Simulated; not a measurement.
Question: Species: Fr XXX. Configuration: [Kr] 4d10 4f12. Calculated with a radial shooting solver on a logarithmic mesh with Libxc functionals: Dirac Kohn-Sham, PBE, spin-unpolarised, spherical densities, finite nucleus; open shells fill j = l - 1/2 first; Fermi nuclear charge, rms radius 5.6951 fm. Some entries of the table are withheld. Estimate them.

orbital  occ.  eigenvalue (hartree)  <1/r> (bohr^-1)  <r> (bohr)
1s1/2       2             -3747.928            111.3     0.01480
2s1/2       2             -711.0932            27.83     0.06147
2p1/2       2             -686.1595              (1)     0.05009
2p3/2       4             -579.1721              (2)     0.05964
3s1/2       2             -198.7824            10.19      0.1596
3p1/2       2             -187.3825            10.11      0.1503
3p3/2       4             -163.0149            8.419      0.1675
3d3/2       4             -144.4675            8.321         (3)
3d5/2       6             -139.3772            7.961         (4)
4s1/2       2             -70.46829            4.423      0.3449
4p1/2       2             -65.38110            4.322      0.3434
4p3/2       4             -58.95490            3.750      0.3759
4d3/2       4             -50.69867            3.584      0.3719
4d5/2       6             -49.46508            3.462      0.3814
4f5/2       6             -38.72442            3.220      0.3661
4f7/2       6             -38.40060            3.176      0.3704
5s1/2       0             -34.17034            2.196      0.6608
5p1/2       0             -32.00750            2.125      0.6748
5p3/2       0             -29.93995            1.930      0.7211

Answer: 
(1) 2p1/2 <1/r> (bohr^-1): 27.80
(2) 2p3/2 <1/r> (bohr^-1): 21.37
(3) 3d3/2 <r> (bohr): 0.1449
(4) 3d5/2 <r> (bohr): 0.1500

Timing: the calculation behind this needed 0.13 s of wall time on one thread (processor not recorded).
